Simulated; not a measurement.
Molecule: ZnF, net charge 1, singlet state. 
Coordinates optimised at B3LYP-D3(BJ)/def2-TZVP:
```
Zn
F 1 1.7248
```
Charge +1, spin multiplicity 1.

Quantity: vertical triplet-singlet gap (E(triplet) - E(singlet); each state is the SCF solution reached for its spin), in kcal/mol. Correlated levels leave the core frozen; radicals and triplets are spin-unrestricted; no spin-orbit term is included. The frozen core is the preceding noble-gas configuration, with the filled d and f shells of earlier blocks. Non-relativistic. Basis-set limits of correlation are two-point, X^-3; Hartree-Fock from the larger set.

```tsv
level	program	vertical triplet-singlet gap (kcal/mol)
HF/def2-TZVPPD	unnamed code	57.4
HF/def2-QZVPPD	unnamed code	58.6
PBE/def2-TZVPD	unnamed code	87.4
r2SCAN/def2-TZVPD	unnamed code	81.7
```

Estimate the value at CCSD(T)/CBS(def2-TZVPPD,def2-QZVPPD) as computed with an electronic-structure code.

92.8 kcal/mol, so r2SCAN/def2-TZVPD differs from it by -11.1 kcal/mol.
